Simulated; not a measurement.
`N[CH](F)[SnH3]` + `F[SiH2]C(F)S` → `F[SiH2][CH](F)[SnH3]` + `NC(F)S`  (formal exchange of groups at the Sn–C bond)

Program: an electronic-structure code. Geometries: PBE0-D4/def2-TZVP. ΔE: electronic, gas phase. CCSD(T)/CBS adds triple-zeta CCSD(T) − MP2 to the extrapolated MP2 energy (def2 sets, frozen cores). DFT in def2-TZVPP. B3LYP here is the variant with VWN-RPA as its local correlation; programs differ in this. def2 core potentials past Kr. For Sn outer-core shells are correlated without core-valence functions, which leaves a few kJ/mol of doubt a bond. One conformer a species, not always the lowest.

| level | ΔE (eV) |
| --- | --- |
| PBE | 0.11 |
| r2SCAN | 0.07 |
| B3LYP | 0.08 |
| MP2/def2-TZVPP | 0.06 |
| SCS-MP2/def2-TZVPP | 0.05 |
| CCSD/def2-TZVPP | 0.04 |
| CCSD(T)/def2-TZVPP | 0.05 |
| HF/def2-QZVPP | -0.01 |

**Question.** What does CCSD(T)/CBS give? (Best estimate.)

**Answer.** The calculation gave: +0.05 eV. The listed levels differ from it by 0.06, 0.02, 0.03, 0.01, 0.00, -0.01, 0.00, -0.06 eV.

Largest T1 diagnostic among the species: 0.013.

From PBE to PBE0 (25 % exact exchange), in def2-TZVPP and without D4, ΔE moves by −0.04 eV. In def2-TZVPP, CCSD(T) changes the Hartree–Fock value by +0.07 eV (the triples alone add +0.01 eV) and MP2 changes it by +0.08 eV.

CCSD(T)/CBS has its own doubt, a few kJ/mol and more with outer-core shells, so smaller differences from it don't rank the levels.

Wall-clock times of runs on species here (8 to 11 atoms): PBE0-D4/def2-TZVPP single point (4 runs), 2.3 to 5.5 s each on 2 to 4 threads; CCSD(T)/def2-TZVPP single point (4 runs), 6 s to 2.4 min each on 2 to 4 threads, plus one NVIDIA H100 GPU for one of the runs. They ran on various AMD EPYC and Arm Neoverse processors. The hosts and some GPUs were shared, so the times are rough. The program was a development build.
